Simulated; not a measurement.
The cluster Cr2C2⁻. Total charge -1; doublet. Geometry PBE-D4/def2-SVP, that of the neutral singlet; atoms count from 1.

```xyz
4

Cr    0.652    0.340    1.004
Cr    1.022   -0.621   -0.342
C    -0.751    0.800   -0.267
C    -0.923   -0.519   -0.394
```

The charge -1 doublet is spin-contaminated (final ⟨S²⟩ up to 3.39, 0.75 for a pure state). The highest occupied level of the charge -1 doublet lies above zero (up to 0.07 eV). Its loss leaves the charge 0 singlet, which lies 3.16 eV higher (vertical, at PBE0-D4/def2-TZVPD), but this difference is unsure: the singlet is doubtful (at the level of its geometry, restricted singlet, unstable towards broken spin symmetry at other levels and untested here). The structure comes from a short search, and lower isomers may exist.

Q: Estimate the Mulliken populations from the PBE0/def2-TZVPD orbitals of the program.

A: 
```csv
atom,charge (e),spin (α − β),d electrons
Cr1,0.00,-3.31,4.90
Cr2,-0.06,4.14,4.85
C3,-0.48,0.11,–
C4,-0.47,0.05,–
```
Mulliken values and Mayer orders depend strongly on the basis. With diffuse functions, as here, like atoms can get unlike values, and bond orders can come out too low or too high.

Q: Where does the spin sit?

A: Summed by element: Cr 0.83, C 0.17, of 1 unpaired in all. Largest on single atoms: Cr2 4.14, Cr1 -3.31, C3 0.11.

Q: And the Mayer bond orders between bonded heavy atoms (over 0.3)?

A: Cr1–Cr2 2.73 (1.70 Å); Cr1–C3 0.85 (1.95 Å); Cr1–C4 0.39 (2.27 Å); Cr2–C3 0.35 (2.27 Å); Cr2–C4 0.78 (1.95 Å); C3–C4 1.47 (1.34 Å).
